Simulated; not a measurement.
The numbers below are computed, except where a source is named.
The tin ion Sn3+, 47 electrons, occupied as [Kr] 4d10 5s1 (the NIST ground configuration).

Level of theory: scalar-relativistic Kohn-Sham, PBE, spin-polarised, spherical densities, point nucleus; open shells are filled with parallel spins first (spin-orbit coupling, left out, can overturn this in heavy ions) (a radial shooting solver on a logarithmic mesh with Libxc functionals).

Energy parts (eV):
total: -168038.718
kinetic: 175450.908
electron-nucleus: -404969.008
Hartree: 65942.420
exchange-correlation: -4463.038

Orbitals (lengths in bohr, moments of r in powers of bohr):
\begin{tabular}{lrrr}
orbital & occ. & eigenvalue (eV) & <1/r> \\ \hline
1s up & 1 & -29044.25 & 53.09 \\
1s down & 1 & -29044.20 & 53.09 \\
2s up & 1 & -4409.782 & 12.11 \\
2s down & 1 & -4409.764 & 12.11 \\
2p up & 3 & -3961.651 & 11.65 \\
2p down & 3 & -3961.629 & 11.65 \\
3s up & 1 & -874.8892 & 4.302 \\
3s down & 1 & -874.8487 & 4.302 \\
3p up & 3 & -728.4511 & 4.095 \\
3p down & 3 & -728.4100 & 4.095 \\
3d up & 5 & -503.0526 & 3.865 \\
3d down & 5 & -503.0172 & 3.865 \\
4s up & 1 & -163.4698 & 1.695 \\
4s down & 1 & -163.3754 & 1.695 \\
4p up & 3 & -119.2324 & 1.539 \\
4p down & 3 & -119.1041 & 1.540 \\
4d up & 5 & -55.1995 & 1.227 \\
4d down & 5 & -54.8883 & 1.234 \\
5s up & 1 & -36.4936 & 0.6101 \\
5s down & 0 & -35.3370 & 0.6120 \\
\end{tabular}

The highest occupied level is 5s up at -36.494 eV. For comparison, the ionisation energy in NIST's Atomic Spectra Database is 40.74 eV (measured). In exact Kohn-Sham theory the highest level is minus the ionisation energy, but local and semilocal functionals leave it too shallow, through self-interaction and a potential that decays too fast; potentials with the right tail come closer. The density falls to 0.001 e/bohr^3 at r = 3.32 bohr.

The calculation behind this needed 0.22 s of wall time on one thread (processor not recorded).
